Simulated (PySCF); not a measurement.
5,5-difluorocyclopenta-1,3-diene (C5H4F2), SMILES FC1(F)C=CC=C1. Atoms are numbered in the order given.

```xyz
11

F      1.0999     0.0000    -1.4052
C      0.0000     0.0000    -0.5830
F     -1.0999     0.0000    -1.4052
C      0.0000    -1.2030     0.3540
C      0.0000    -0.7469     1.6243
C      0.0000     0.7469     1.6243
C      0.0000     1.2030     0.3540
H      0.0000    -2.2377    -0.0103
H      0.0000    -1.3601     2.5363
H      0.0000     1.3601     2.5363
H      0.0000     2.2377    -0.0103
```

Geometry: PBE-D3(BJ)/def2-SVP. One conformer was computed; it need not be the lowest.

All values below come from B3LYP/def2-TZVP run with PySCF.

Atomic charges (e):

```csv
atom,IAO,Löwdin,meta-Löwdin
F1,-0.30,0.15,-0.30
C2,(withheld),-0.44,0.56
F3,-0.30,0.15,-0.30
C4,-0.18,-0.10,-0.15
C5,(withheld),-0.12,-0.10
C6,(withheld),-0.12,-0.10
C7,-0.18,-0.10,-0.15
H8,0.17,0.14,0.14
H9,(withheld),0.14,0.13
H10,(withheld),0.14,0.13
H11,0.17,0.14,0.14
```

### Question
What belongs in the gaps? (An estimate is asked for; the answer gives what the named calculation found.)

### Answer

- C2, IAO: 0.58
- C5, IAO: -0.13
- C6, IAO: -0.13
- H9, IAO: 0.16
- H10, IAO: 0.16

Computed Mayer and Wiberg (Löwdin basis) orders of the bonds:
| bond | Mayer | Wiberg |
|---|---|---|
| F1–C2 | 1.06 | 1.66 |
| C2–F3 | 1.06 | 1.66 |
| C2–C4 | 0.97 | 1.08 |
| C4–C5 | 1.87 | 1.97 |
| C5–C6 | 0.99 | 1.20 |
| C2–C7 | 0.97 | 1.08 |
| C6–C7 | 1.87 | 1.97 |
| C4–H8 | 0.95 | 0.85 |
| C5–H9 | 0.95 | 0.85 |
| C6–H10 | 0.95 | 0.85 |
| C7–H11 | 0.95 | 0.85 |
